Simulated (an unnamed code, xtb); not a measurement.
**CH2FOTe+: 7 structures ranked**

7 gas-phase structures of CH2FOTe+, found in a search over its isomers (lower ones may exist). Each was relaxed with GFN2-xTB; where two conformers were screened, the lower at r2SCAN-D4/def2-SVP is listed:

A. `O/[Te+]=C/F`, a singlet
B. a singlet given by its coordinates
C. `F[Te+]1CO1`, a singlet
D. `O/[Te+]=C\F`, a singlet
E. `F[C@@H]1O[TeH+]1`, a singlet
F. `FC[O+]=[Te]`, a singlet
G. a singlet given by its coordinates

B (Å):

```xyz
6

C     0.3785    0.6065    0.2097
F     1.2087    1.2614    0.9659
O    -0.1354    1.2037   -0.7669
Te   -0.0578   -1.3635    0.6372
H     0.1007    2.1475   -0.9343
H     0.9416   -1.3248    1.9252
```

Close contacts (Å): C1–F2 1.30, C1–O3 1.25, C1–Te4 2.06, O3–H5 0.99, Te4–H6 1.63.

G (Å):

```xyz
6

C     1.2582   -0.5491   -1.2055
F     0.7733    0.5401   -1.7113
O     0.6443   -1.1166   -0.3260
Te   -1.1716   -0.3529    0.3652
H     2.2167   -0.8902   -1.6188
H    -1.2026   -1.6312    1.3780
```

Close contacts (Å): C1–F2 1.30, C1–O3 1.21, O3–Te4 2.09, C1–H5 1.10, Te4–H6 1.63.

Estimate their order in r2SCAN-D4/def2-SVP energy at these geometries, lowest first.

Calculated order at r2SCAN-D4/def2-SVP: B (0.0), G (45.2), E (119.7), A (131.7), D (132.1), C (154.8), F (185.8) kJ/mol. Less than 1 kcal/mol parts A and D, so the order within that pair means little.

Energies above the lowest of each column, in kJ/mol; the last columns are at B3LYP-D3(BJ)/def2-SVP geometries and were run for some of them only (a dash: not run or not comparable):

```json
{"structure": "B", "GFN2-xTB": "0.0", "HF/STO-3G": "0.0", "r2SCAN-D4/def2-SVP": "0.0", "B3LYP-D3(BJ)/def2-SVP": "0.0", "CCSD(T)/def2-TZVP": "0.0"}
{"structure": "G", "GFN2-xTB": "1.5", "HF/STO-3G": "42.3", "r2SCAN-D4/def2-SVP": "45.2", "B3LYP-D3(BJ)/def2-SVP": "25.2", "CCSD(T)/def2-TZVP": "29.4"}
{"structure": "E", "GFN2-xTB": "87.6", "HF/STO-3G": "163.0", "r2SCAN-D4/def2-SVP": "119.7", "B3LYP-D3(BJ)/def2-SVP": "–", "CCSD(T)/def2-TZVP": "–"}
{"structure": "A", "GFN2-xTB": "114.5", "HF/STO-3G": "167.1", "r2SCAN-D4/def2-SVP": "131.7", "B3LYP-D3(BJ)/def2-SVP": "–", "CCSD(T)/def2-TZVP": "–"}
{"structure": "D", "GFN2-xTB": "113.6", "HF/STO-3G": "177.2", "r2SCAN-D4/def2-SVP": "132.1", "B3LYP-D3(BJ)/def2-SVP": "–", "CCSD(T)/def2-TZVP": "–"}
{"structure": "C", "GFN2-xTB": "84.7", "HF/STO-3G": "244.7", "r2SCAN-D4/def2-SVP": "154.8", "B3LYP-D3(BJ)/def2-SVP": "–", "CCSD(T)/def2-TZVP": "–"}
{"structure": "F", "GFN2-xTB": "123.2", "HF/STO-3G": "177.7", "r2SCAN-D4/def2-SVP": "185.8", "B3LYP-D3(BJ)/def2-SVP": "–", "CCSD(T)/def2-TZVP": "–"}
```

Every level run on B puts it lowest or level with the lowest. Some further structures that were screened fall inside this span and aren't listed. Flexible structures stand in one conformer each, not always the lowest. Frequencies (B3LYP-D3(BJ)/def2-SVP) were run for B, G alone. Atoms past krypton carry core potentials in the def2 sets, without spin–orbit terms.

Over these structures GFN2-xTB departs from r2SCAN-D4/def2-SVP by 20.5 kJ/mol on average once a common shift is removed. The r2SCAN-D4/def2-SVP energy: about 4.5 s on a shared host (unnamed code).

Hardware used for the timed runs behind this: one thread of Intel Xeon at 2.5 GHz (Skylake/Cascade Lake). The machines were shared, and the unnamed code was a development build.
